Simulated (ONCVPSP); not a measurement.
# zirconium (Zr) ONCV: all-electron and pseudo phase curves

```json
{
  "Element": "zirconium (Zr)",
  "Generator": "ONCVPSP 4.0.1",
  "Type": "optimised norm-conserving Vanderbilt (ONCV)",
  "Functional": "PBE",
  "Relativity": "scalar-relativistic",
  "Frozen core": "[Ar] 3d10 4s2",
  "Valence charge": "10",
  "Reference configuration": "4p6 4d2 5s1.5 5p0.5",
  "Partial waves": "5s: rc 3.00 bohr, ncon 4, nbas 7, qcut 1.9 1/bohr, 2 projectors, debl 3.5 Ha; 4p+5p: rc 1.95 bohr, ncon 4, nbas 7, qcut 8 1/bohr, 2 projectors; 4d: rc 1.90 bohr, ncon 4, nbas 7, qcut 4.8 1/bohr, local",
  "Local potential": "the d channel",
  "Core correction": "Teter function, fcfact 3.5, rcfact 1.4"
}
```

The phase is arctan(r·R′/R) of the radial function R(r), unwrapped; energies in Ha, scanned from -3 to 5 Ha. A pole is an energy at which the radial function vanishes at the test radius. The pseudo phase is shifted by a multiple of π to meet the all-electron one at the reference energy, and phase errors are pseudo minus all-electron; the curves can meet again beyond the range given. Levels narrower than the energy grid can be missing from the lists of poles.

```tsv
channel	radius (bohr)	reference energy (Ha)	poles, all-electron	poles, pseudo	unbroken range about the reference energy with phases within 0.05 rad	phase error 1 Ha above the reference energy (rad)
s	3.04	-0.18	-2.02, 0.78, 4.22	0.27, 0.82, 4.11	-1.9 to 0.2	-3.133
p	1.97	-0.07	-0.71	-2.83, -0.70	-2.0 to 1.2	+0.019
d	1.93	-0.15	1.04	1.08	below 2.3	+0.006
```

Note: ghosts flagged at negative energy: p at -77.3 eV; GHOST(+) flagged for s at 7.9 eV. A true bound ghost makes a file unfit for plane-wave use.

Phases in the s channel:

| E (Ha) | all-electron | pseudo |
| --- | --- | --- |
| -2.98 | 1.398 | -1.741 |
| -2.54 | 1.375 | -1.761 |
| -2.10 | 1.289 | -1.790 |
| -1.66 | -1.818 | -1.834 |
| -1.22 | -1.904 | -1.915 |
| -0.78 | -2.109 | -2.122 |
| -0.34 | -3.146 | -3.154 |
| 0.10 | -4.391 | -4.406 |
| 0.54 | -4.642 | -7.764 |
| 0.98 | -4.761 | -7.897 |
| 1.42 | -4.882 | -8.026 |
| 1.86 | -5.184 | -8.361 |
| 2.30 | -7.009 | -10.230 |
| 2.74 | -7.610 | -10.758 |
| 3.18 | -7.738 | -10.880 |
| 3.62 | -7.799 | -10.942 |
| 4.06 | -7.841 | -10.990 |
| 4.50 | -7.877 | -11.063 |
| 4.94 | -7.916 | -13.752 |

Timing: the ONCVPSP run behind this took 3.6 s of wall time on one thread (processor not recorded).
